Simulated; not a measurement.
Ionisation ladder of sulfur, from S II to S XII. Each ion is in the ground configuration listed by NIST, and IE = E(next ion) - E(this ion). Calculated with a radial shooting solver on a logarithmic mesh with Libxc functionals: scalar-relativistic Kohn-Sham, PBEsol, spin-polarised, spherical densities, finite nucleus; open shells are filled with parallel spins first; Fermi nuclear charge, rms radius 3.2611 fm.

| species | configuration | IE, Delta-SCF (eV) | <r> HOMO (bohr) | IE, NIST (eV) | kind | error (eV) |
|---|---|---|---|---|---|---|
| S II | [Ne] 3s2 3p3 | 23.307 | 1.87 | 23.338 | exp. | -0.031 |
| S III | [Ne] 3s2 3p2 | 34.880 | 1.75 | 34.86 | semi-emp. | +0.020 |
| S IV | [Ne] 3s2 3p1 | 47.165 | 1.66 | 47.22 | semi-emp. | -0.057 |
| S V | [Ne] 3s2 | 72.310 | 1.47 | 72.595 | exp. | -0.285 |
| S VI | [Ne] 3s1 | 88.443 | 1.41 | 88.053 | exp. | +0.390 |
| S VII | [Ne] | 281.15 | 0.436 | 280.95 | exp. | +0.2 |
| S VIII | [He] 2s2 2p5 | 328.99 | 0.421 | 328.79 | exp. | +0.2 |
| S IX | [He] 2s2 2p4 | 378.03 | 0.408 | 379.8 | semi-emp. | -1.8 |
| S X | [He] 2s2 2p3 | 448.80 | 0.389 | 447.7 | semi-emp. | +1.1 |
| S XI | [He] 2s2 2p2 | 505.63 | 0.378 | 504.6 | semi-emp. | +1.1 |
| S XII | [He] 2s2 2p1 | 563.26 | 0.367 | 564.41 | semi-emp. | -1.2 |

Reference values: NIST Atomic Spectra Database (exp. = measured, semi-emp. = semi-empirical, theory = theoretical value adopted there). Errors are taken from the NIST values before rounding. The ionisation energy per charge of the ion left behind rises most, in proportion, at S VII ([Ne]), from 14.741 to 40.164 eV. Against the entries that are not theoretical the mean signed error is 0.0 % and the largest -0.5 %. Open shells are spherical and high-spin; term and fine-structure splittings are not resolved.

Time and hardware: 12 timed runs behind this took 0.07 to 3.9 s of wall time each (median 0.08 s), on one thread (processor not recorded).
